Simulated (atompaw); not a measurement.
**What the settings do to the PAW (atompaw) potential of silicon**

Base potential:

| Item | Value |
| --- | --- |
| Element | silicon (Si) |
| Generator | atompaw 4.2.0.5 |
| Type | PAW |
| Functional | PBE |
| Relativity | non-relativistic |
| Frozen core | [Ne] |
| Valence charge | 4 |
| Reference configuration | 3s2 3p1 (charge +1) |
| Partial waves | 3s (bound): rc 1.80 bohr; 3s channel at -1.1 Ry: rc 1.80 bohr; 3p (bound): rc 1.80 bohr; 3p channel at -0.3 Ry: rc 1.80 bohr; 3d channel at -0.05 Ry: rc 1.80 bohr; 3d channel at 2.3 Ry: rc 1.80 bohr |
| Local potential | troulliermartins scheme with l = 3 at 1 Ry, radius 1.65 bohr |
| Core correction | smooth core density matched at 1.00 bohr |
| Augmentation charge | besselshape compensation charge, radius 1.35 bohr; PAW radius 1.80 bohr; waves and projectors: custom rrkj gramschmidtortho |

Cutoffs, loose and tight: the cutoffs (Ry, on a coarse ladder) from which the occupation-weighted sum of valence levels, in a spherical-Bessel basis at the reference potential, stays within 10 and 1 mRy of its value at 400 Ry. They see the waves, projectors and local potential, not the compensation charge or the core. A dash means not determined.

```tsv
change	outcome	cutoff, loose	cutoff, tight	bound ghosts
base	generated	8 Ry	12 Ry	none
augmentation gaussian compensation charge, radius 1.35 bohr; PAW radius 1.80 bohr; waves and projectors: custom rrkj gramschmidtortho	generated	8 Ry	12 Ry	none
wave 3s (bound): rc 1.80 bohr becomes 3s (bound): rc 1.14 bohr	failed: atompaw: The overlap operator has at least one negative eigenvalue!	–	–	–
wave 3p channel at -0.3 Ry: rc 1.80 bohr becomes 3p channel at -0.72 Ry: rc 1.80 bohr	generated	8 Ry	12 Ry	none
wave 3d channel at 2.3 Ry: rc 1.80 bohr becomes 3d channel at 2.3 Ry: rc 1.08 bohr	failed: atompaw: The overlap operator has at least one negative eigenvalue!	–	–	–
augmentation besselshape compensation charge, radius 1.72 bohr; PAW radius 1.80 bohr; waves and projectors: custom rrkj gramschmidtortho	generated	8 Ry	12 Ry	none
functional LDA (PW92); removed wave 3d channel at 2.3 Ry: rc 1.80 bohr	generated	8 Ry	12 Ry	none
reference 3s2 3p0	generated	8 Ry	12 Ry	none
all radii scaled by about 0.89 (s 1.60, p 1.60, d 1.60 bohr); local potential troulliermartins scheme with l = 3 at 1 Ry, radius 1.46 bohr; augmentation besselshape compensation charge, radius 1.20 bohr; PAW radius 1.60 bohr; waves and projectors: custom rrkj gramschmidtortho; core correction smooth core density matched at 0.88 bohr	generated	12 Ry	18 Ry	none
scalar-relativistic; removed wave 3d channel at 2.3 Ry: rc 1.80 bohr	generated	8 Ry	12 Ry	none
```

Task: What comes out with this change to the base: waves 3s (bound); 3s channel at -1.1 Ry; 3p (bound); 3p channel at -0.3 Ry; 3d channel at -0.05 Ry; 3d channel at 2.3 Ry; augmentation besselshape compensation charge, radius 1.35 bohr; PAW radius 1.80 bohr; waves and projectors: bloechl?

Result: outcome: failed: atompaw: terminating projector 1000. Cause: the iteration for the Blöchl projector did not settle.

Cost: 11 timed runs behind this (3 unconverged or failed) lasted 0.09 to 0.53 s of wall time each (median 0.3 s), on one thread (processor not recorded).
